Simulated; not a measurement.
Be II, configuration 1s1 2s1 2p1 (not the ground configuration). Method: scalar-relativistic Kohn-Sham, PW91, spin-polarised, spherical densities, point nucleus; open shells are filled with parallel spins first; computed with a radial shooting solver on a logarithmic mesh with Libxc functionals.

Normalised radial functions P(r) = r R(r), r in bohr:

r         1s up    2s up   2p up
0.02779  0.3968   0.1060  0.0028
0.03736  0.5132   0.1369  0.0050
0.05023  0.6550   0.1743  0.0089
0.06753  0.8210   0.2176  0.0155
0.09153  1.0098   0.2656  0.0271
0.1231   1.1953   0.3099  0.0460
0.1654   1.3546   0.3411  0.0765
0.2224   1.4486   0.3431  0.1238
0.2991   1.4337   0.2950  0.1936
0.4021   1.2802   0.1765  0.2897
0.5406   0.9977  -0.0214  0.4098
0.7326   0.6405  -0.2878  0.5449
0.985    0.3287  -0.5534  0.6628
1.324    0.1246  -0.7364  0.7251
1.78     0.0313  -0.7472  0.6818
2.394    0.0046  -0.5743  0.5238
3.218    0.0003  -0.3213  0.3114
4.327    0.0000  -0.1256  0.1375
5.864    0.0000  -0.0287  0.0379

1s up: eigenvalue -156.77 eV, 0 radial nodes, <r> = 0.382 bohr, 90 % of the charge inside 0.683 bohr. 2s up: eigenvalue -19.051 eV, 1 radial node at r = 0.526 bohr, <r> = 1.89 bohr, 90 % of the charge inside 2.92 bohr. 2p up: eigenvalue -15.014 eV, 0 radial nodes, <r> = 1.79 bohr, 90 % of the charge inside 2.93 bohr.

Time and hardware: the calculation behind this took 0.08 s on one thread (processor not recorded).
